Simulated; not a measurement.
At XXIV, configuration [Kr] 4d10 4f14 5s2. Calculated with a radial shooting solver on a logarithmic mesh with Libxc functionals: Dirac Kohn-Sham, exchange-only PBE, spin-unpolarised, spherical densities, finite nucleus; Fermi nuclear charge, rms radius 5.5391 fm.

Normalised radial functions P(r) = r R(r) (large component), r in bohr:

```
   r/bohr * 4p1/2 (the largest magnitude, 1.93, reaches the edge; | marks zero)
0.0007715                             *
0.0008769                             *
0.0009966                             *
 0.001142                             |*
 0.001298                             |*
 0.001475                             |*
  0.00169                             |*
 0.001921                             |*
 0.002183                             |*
 0.002501                             |*
 0.002842                             |*
  0.00323                             | *
 0.003701                             | *
 0.004207                             | *
 0.004781                             | *
 0.005477                             |  *
 0.006225                             |  *
 0.007075                             |   *
 0.008106                             |   *
 0.009213                             |    *
  0.01047                             |     *
    0.012                             |      *
  0.01363                             |       *
   0.0155                             |       *
  0.01775                             |        *
  0.02018                             |         *
  0.02293                             |          *
  0.02628                             |          *
  0.02986                             |          *
  0.03394                             |          *
  0.03889                             |         *
   0.0442                             |       *
  0.05023                             |    *
  0.05755                             | *
  0.06541                           * |
  0.07434                      *      |
  0.08517                  *          |
   0.0968               *             |
     0.11             *               |
    0.126             *               |
   0.1433                *            |
   0.1628                      *      |
   0.1865                             *
    0.212                             |        *
    0.241                             |                *
   0.2761                             |                      *
   0.3138                             |                          *
   0.3566                             |                          *
   0.4086                             |                       *
   0.4643                             |                   *
   0.5278                             |              *
   0.6046                             |         *
   0.6872                             |     *
    0.781                             |  *
   0.8948                             |*
    1.017                             |*
    1.156                             *
    1.324                             *
    1.505                             *
    1.711                             *
     1.96                             *
    2.228                             *
```

4p1/2: eigenvalue -1415.9 eV, 2 radial nodes at r = 0.0605, 0.186 bohr, <r> = 0.361 bohr, 90 % of the charge inside 0.523 bohr.

The calculation behind this took 0.13 s (wall time) on one thread (processor not recorded).
